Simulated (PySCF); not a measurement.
H₃ISi₂ (SMILES [SiH3][Si]I), singlet, at a GFN2-xTB geometry (core potentials on I); TPSS/def2-SVP (PySCF).

This input is right and runs as meant.

The PySCF input:
```python
from pyscf import gto, scf, dft

mol = gto.Mole()
mol.atom = '''
    Si    0.169085    0.931745    1.200826
    I    -0.074855   -1.149311   -0.225541
    Si    0.093341    2.724425   -0.247666
    H    -0.982326    3.568337    0.303650
    H    -0.089033    2.733378   -1.703019
    H     1.364685    3.425389    0.008788
'''
mol.basis = 'def2-svp'
mol.ecp = {'I': 'def2-svp'}
mol.charge = 0
mol.spin = 0
mol.verbose = 3
mol.build()

mf = dft.RKS(mol)
mf.xc = 'tpss'
mf.kernel()
```

It converges to -878.22043 Eh.

Edit:
```diff
 mf = dft.RKS(mol)
-mf.xc = 'tpss'
+mf.xc = ',tpss'
 mf.kernel()
```

Problem. What does the program do after this edit?

Solution. A comma was put ahead of the name, which keeps the correlation part alone. The run ends without an error, but with the wrong result: -816.51489 Eh against -878.22043 Eh for the correct input (61.71 Eh). Signs: functional in use ,tpss in place of tpss.

Edit:
```diff
 mf = dft.RKS(mol)
-mf.xc = 'tpss'
+mf.xc = 'tpss,lyp'
 mf.kernel()
```

Problem. What does the program do after this edit?

Solution. The correlation part of another functional was typed. The run ends without an error, but with the wrong result: -878.15747 Eh against -878.22043 Eh for the correct input (39.51 kcal/mol). Signs: functional in use tpss,lyp in place of tpss.
